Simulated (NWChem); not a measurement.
|  | SMILES | formula | geometry optimised at |
|---|---|---|---|
| A | CB(O)N=C=O | C2H4BNO2 | PBE0/def2-SVP |
| B | [Cr](=[O])([OH])([CH3])=[O] | CH4CrO3 | PBE0/def2-SVP |
| C | [NH2][SnH2][Br] | SnNH4Br | PBE0/def2-SVP |
| D | ClBI | BHICl | PBE-D3(BJ)/def2-SVP |

Task: Rank by dipole moment, lowest first, as NWChem gives it at r2SCAN/def2-SVP; def2 core potentials past Kr. Flexible species stand in one conformer each, which need not be the lowest.

Result: D (0.31 D), C (1.89 D), B (2.17 D), A (3.56 D)
